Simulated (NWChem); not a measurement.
System: C2H5NOSi; SMILES CC1=N[SiH2]O1

```xyz
10

C      0.0045     2.1904    -0.0002
C      0.1045     0.7017     0.0013
N      1.1542    -0.0529     0.0085
Si    -0.0222    -1.3755    -0.0006
O     -1.0999    -0.0131    -0.0072
H     -0.5666     2.5257     0.8726
H      1.0029     2.6304     0.0164
H     -0.5361     2.5255    -0.8923
H     -0.1221    -2.2111    -1.2211
H     -0.1402    -2.2132     1.2169
```
Atoms are numbered in this order, from 1.

Program: NWChem. Pople sets run with spherical d functions. Structure relaxed at the B3LYP/6-31G* (spherical d) level. Level: B3LYP/6-31G* with SMD (1 M gas to 1 M solution), gas-phase geometry. Reactions with the solvent are ignored.

Task: Predict the results for solvent water. Quantities: solvation free energy (kcal/mol); cavity-dispersion-structure term (kcal/mol); dipole in solution (D).

Result: 
```json
{
 "solvation free energy (kcal/mol)": "-4.7",
 "cavity-dispersion-structure term (kcal/mol)": "1.8",
 "dipole in solution (D)": "1.09"
}
```
